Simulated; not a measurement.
Ho IV, configuration [Kr] 4d10 4f10 5s1 5p6 5f1 (not the ground configuration). Calculated with a radial shooting solver on a logarithmic mesh with Libxc functionals: Dirac Kohn-Sham, PBE, spin-unpolarised, spherical densities, finite nucleus; open shells fill j = l - 1/2 first; Fermi nuclear charge, rms radius 5.2022 fm.

Spin-orbit splittings of the eigenvalues, e(l+1/2) - e(l-1/2), with zeta = 2 splitting/(2l+1) and mean radii in bohr:

| shell | occ. | splitting (eV) | zeta (eV) | <r> j=l-1/2 | <r> j=l+1/2 |
|---|---|---|---|---|---|
| 2p | 6 | 856.9 | 571.3 | 0.07290 | 0.08007 |
| 3p | 6 | 179.0 | 119.3 | 0.2191 | 0.2326 |
| 3d | 10 | 39.10 | 15.64 | 0.2054 | 0.2096 |
| 4p | 6 | 40.20 | 26.80 | 0.5281 | 0.5589 |
| 4d | 10 | 7.316 | 2.926 | 0.5885 | 0.5993 |
| 4f | 10 | 1.066 | 0.3045 | 0.7633 | 0.7739 |
| 5p | 6 | 5.861 | 3.907 | 1.361 | 1.445 |
| 5d | 0 | 0.6222 | 0.2489 | 1.930 | 1.965 |
| 5f | 1 | 0.02745 | 0.007842 | 4.203 | 4.218 |
| 6p | 0 | 1.027 | 0.6844 | 3.313 | 3.472 |
| 6f | 0 | 0.01656 | 0.004730 | 7.624 | 7.646 |

Timing: the calculation behind this took 0.19 s (wall time) on one thread (processor not recorded).
